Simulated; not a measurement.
Species: Mg₂, net charge 0, singlet state. SMILES: [Mg].[Mg]
Structure (B3LYP-D3(BJ)/def2-TZVP minimum search):
```
Mg
Mg 1 3.6611
```

Atomisation energy built up term by term with the program (kcal/mol; UHF references for open shells; valence terms freeze the core; atomic spin-orbit terms are left out; no core correlation term is included; no scalar relativity (X2C) term is included). Basis-set limits of correlation are two-point, X^-3; Hartree-Fock from the larger set.

The Hartree-Fock reference is unstable (checked in the largest basis), which strains HF and MP2. 

```
term                                     basis  kcal/mol
----------------  ----------------------------  --------
Hartree-Fock                       def2-QZVPPD         …
CCSD correlation  CBS(def2-TZVPPD,def2-QZVPPD)      2.61
(T)               CBS(def2-TZVPPD,def2-QZVPPD)         …
sum: De                                                …
```

Complete the blanks.


- Hartree-Fock, kcal/mol: -2.60
- (T), kcal/mol: 1.07
- sum: De, kcal/mol: 1.1
